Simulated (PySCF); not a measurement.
## r2SCAN on Rn²⁺ (radon, charge +2)

Configuration: [Xe] 4f14 5d10 6s2 6p3 7s1, high-spin 5S determinant (an excited configuration). Computed with PySCF 2.14 in x2c-TZVPPall with one added diffuse shell each of s, p, d, f type (12s8p7d4f, 99 functions), with scalar relativity by spin-free X2C-1e.

```
Total energy                        : -23560.92 hartree
One-electron energy                 : -32056.29 hartree
Hartree (Coulomb) energy            : 8924.54 hartree
Exchange-correlation energy         : -429.17 hartree
⟨S²⟩                                : 6.0018
⟨L²⟩                                : 0.000
Sum of ⟨r⟩                          : 47.63 bohr
Sum of ⟨r²⟩                         : 66.95 bohr²
Langevin diamagnetic susceptibility : -53.0 ×10⁻⁶ cm³/mol
Time after the integrals            : about 11 core-seconds
```

```csv
shell,electrons,mean orbital energy (eV),"rms radius, mean of both spins (bohr)"
1s α,1,-98305.3,0.0169
1s β,1,-98305.2,0.0169
2s α,1,-17948.4,0.0683
2s β,1,-17948.4,0.0683
2p α,3,-15317.4,0.0635
2p β,3,-15317.3,0.0635
3s α,1,-4434.3,0.174
3s β,1,-4434.2,0.174
3p α,3,-3683.3,0.178
3p β,3,-3683.3,0.178
3d α,5,-2919.6,0.163
3d β,5,-2919.6,0.163
4s α,1,-1083.5,0.379
4s β,1,-1083.3,0.379
4p α,3,-834.96,0.405
4p β,3,-834.82,0.405
4d α,5,-548.69,0.428
4d β,5,-548.54,0.428
4f α,7,-242.83,0.443
4f β,7,-242.66,0.443
5s α,1,-228.44,0.817
5s β,1,-228.09,0.817
5p α,3,-155.48,0.922
5p β,3,-155.22,0.922
5d α,5,-71.306,1.15
5d β,5,-70.770,1.15
6s α,1,-45.732,1.89
6s β,1,-42.405,1.89
6p α,3,-29.573,2.32
7s α,1,-13.592,4.21
```

Spin-orbit coupling, which splits the p, d and f shells strongly at this Z, is absent. Spin-orbit coupling is strong in this species (close to jj coupling), so the high-spin LS determinant is a model state, not a physical level. The outer electron is Rydberg-like, and this basis confines it to a smaller radius and binds it less than a complete one would.

Densities and radii are taken from the X2C orbitals without a picture-change correction, which distorts them close to the nucleus.
